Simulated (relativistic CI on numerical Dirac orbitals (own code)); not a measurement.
**Forbidden transitions in Mc XVI**

Method of calculation: Dirac-Coulomb-Breit CI, separate exchange-only KLI orbitals for each configuration, model QED (radiative potential, 1s self-energy scaled to tabulated hydrogen-like ionisation energies up to Z = 110 and extrapolated), unscaled Slater integrals (own radial code, finite nucleus).

Configurations in the expansion (outside the closed core [Xe] 4f14 5d10): 5f14 6s2 6p6, 5f14 6s2 6p5 6d, 5f14 6s2 6p5 6f, 5f14 6s 6p6 6d, 5f13 6s2 6p6 5g, 5f14 6s2 6p5 7s, 5f13 6s2 6p6 6d, 5f14 6s2 6p5 6g, 5f13 6s2 6p6 7s, 5f14 6s 6p6 6f, 5f14 6s2 6p5 7p, 5f14 6s2 6p5 5g, 5f13 6s2 6p6 7p, 5f14 6s 6p6 6g, 5f13 6s2 6p6 6f, 5f14 6s2 6p5 7d, 5f14 6s2 6p5 8s, 5f14 6p6 6d2, 5f14 6p5 6d3, 5f14 6p5 6d2 6f, 5f13 6p6 5g 6d2, 5f14 6p5 6d2 7s, 5f13 6p6 6d3. Double excitations out of closed p, d and f shells are left out; levels of such configurations are missing from the list, as are those of other unlisted configurations, and high levels can miss mixing partners. These lack a partner that the ground configuration has and come out too high: 5f14 6s2 6p5 6g, 5f13 6s2 6p6 7s, 5f14 6s2 6p5 7p, 5f14 6s2 6p5 5g, 5f13 6s2 6p6 7p.

```csv
λ vac (nm),Lower,Upper,Type,A (s⁻¹),gf,Branching (%)
17.774,5f14 6s2 6p5 6d 3P°_1 [3],5f14 6s2 6p5 6d 3F°_2 [33],E2,1.19e+05,2.82e-06,5.0
18.111,5f14 6s2 6p5 6d 3F°_3 [4],5f14 6s2 6p5 6d 3F°_2 [33],E2,2.63e+05,6.46e-06,11.0
18.111,5f14 6s2 6p5 6d 3F°_3 [4],5f14 6s2 6p5 6d 3F°_2 [33],M1,8.13e+05,2.00e-05,34.1
18.227,5f14 6s2 6p5 6d 3P°_1 [3],5f14 6s2 6p5 6d 3F°_2 [30],M1,4.38e+04,1.09e-06,2.3
18.227,5f14 6s2 6p5 6d 3P°_1 [3],5f14 6s2 6p5 6d 3F°_2 [30],E2,1.19e+05,2.96e-06,6.2
18.258,5f14 6s2 6p5 6d 3D°_2 [5],5f14 6s2 6p5 6d 3F°_2 [33],E2,2.69e+05,6.71e-06,11.3
18.258,5f14 6s2 6p5 6d 3D°_2 [5],5f14 6s2 6p5 6d 3F°_2 [33],M1,2.93e+05,7.31e-06,12.3
18.582,5f14 6s2 6p5 6d 3F°_3 [4],5f14 6s2 6p5 6d 3F°_2 [30],E2,2.24e+05,5.80e-06,11.7
18.582,5f14 6s2 6p5 6d 3F°_3 [4],5f14 6s2 6p5 6d 3F°_2 [30],M1,7.36e+05,1.90e-05,38.3
18.737,5f14 6s2 6p5 6d 3D°_2 [5],5f14 6s2 6p5 6d 3F°_2 [30],E2,2.24e+05,5.90e-06,11.7
18.737,5f14 6s2 6p5 6d 3D°_2 [5],5f14 6s2 6p5 6d 3F°_2 [30],M1,2.57e+05,6.76e-06,13.4
20.332,5f14 6s2 6p5 6d 3F°_4 [6],5f13 6s2 6p6 6d 3H°_5 [31],E2,2.10e+04,1.43e-06,57.7
21.015,5f14 6s2 6p5 6d 3F°_3 [4],5f13 6s2 6p6 6d 3H°_4 [20],E2,2.40e+04,1.43e-06,68.9
22.715,5f14 6s2 6p5 6d 3F°_4 [6],5f13 6s2 6p6 6d 3G°_5 [25],E2,3.61e+04,3.07e-06,40.6
23.140,5f14 6s2 6p5 6d 3P°_1 [3],5f13 6s2 6p6 6d 3F°_3 [14],E2,4.75e+04,2.67e-06,46.7
23.203,5f14 6s2 6p5 6d 3P°_0 [2],5f13 6s2 6p6 6d 3P°_2 [12],E2,4.52e+04,1.82e-06,37.0
23.323,5f14 6s2 6p5 6d 1D°_2 [7],5f13 6s2 6p6 6d 3D°_3 [23],E2,5.13e+04,2.93e-06,53.2
23.477,5f14 6s2 6p5 6d 3F°_3 [4],5f13 6s2 6p6 6d 3G°_4 [15],E2,2.94e+04,2.19e-06,32.5
23.606,5f14 6s2 6p5 6d 3F°_4 [6],5f13 6s2 6p6 6d 3H°_6 [19],E2,5.79e+04,6.29e-06,96.0
23.725,5f14 6s2 6p5 6d 3D°_2 [5],5f13 6s2 6p6 6d 3G°_4 [15],E2,6.04e+04,4.59e-06,66.8
23.908,5f14 6s2 6p5 6d 1D°_2 [7],5f13 6s2 6p6 6d 3F°_2 [21],E2,4.64e+04,1.99e-06,35.5
23.968,5f14 6s2 6p5 6d 3D°_2 [5],5f13 6s2 6p6 6d 3F°_3 [14],E2,4.66e+04,2.81e-06,45.9
24.063,5f14 6s2 6p5 6d 3P°_1 [3],5f13 6s2 6p6 6d 3P°_2 [12],E2,5.76e+04,2.50e-06,47.2
24.118,5f14 6s2 6p5 6d 3D°_3 [8],5f13 6s2 6p6 6d 3G°_5 [25],E2,4.77e+04,4.58e-06,53.6
24.179,5f14 6s2 6p5 6d 3F°_3 [4],5f13 6s2 6p6 6d 3H°_5 [13],E2,6.50e+04,6.27e-06,99.6
24.240,5f14 6s2 6p5 6d 3D°_3 [8],5f13 6s2 6p6 6d 3F°_4 [24],E2,5.28e+04,4.19e-06,55.6
33.685,5f14 6s2 6p5 6d 3P°_1 [3],5f14 6s2 6p5 7s 3P°_2 [10],E2,6.59e+04,5.61e-06,19.1
34.918,5f14 6s2 6p5 6d 3F°_3 [4],5f14 6s2 6p5 7s 3P°_2 [10],E2,6.52e+04,5.96e-06,18.8
35.468,5f14 6s2 6p5 6d 3D°_2 [5],5f14 6s2 6p5 7s 3P°_2 [10],E2,7.41e+04,6.99e-06,21.4
42.233,5f14 6s2 6p5 6d 3F°_4 [6],5f14 6s2 6p5 7s 3P°_2 [10],E2,8.20e+04,1.10e-05,23.7
```

Terms are leading LS components. Brackets give the number of a level in order of energy, since labels repeat. The list gives strong lines, with weight on those to low levels, among the lowest 181 of 2170 levels, so that lines to higher ones, which can be the strongest, are missing. Levels whose partners in the same complex of configurations lie outside the list can be far off, and so can their lines. Rates are taken at the computed energies, electric ones in the length gauge.

At this charge energies of transitions that change n are usually good to better than 1 %, and those within a shell (Δn = 0) to a few per cent. Levels and lines within the n = 5 or 6 shells can be off by up to 10 % or somewhat more, and those that change n by about 2 %, since core polarisation is missing.

LS names give the leading component of a level, which can be under half, so a name can repeat, a term be missing and a line seem to break the LS rules.

Cost: the calculation behind this needed 3.7 s of wall time on one thread of Arm Neoverse V2. The host was shared with other jobs.
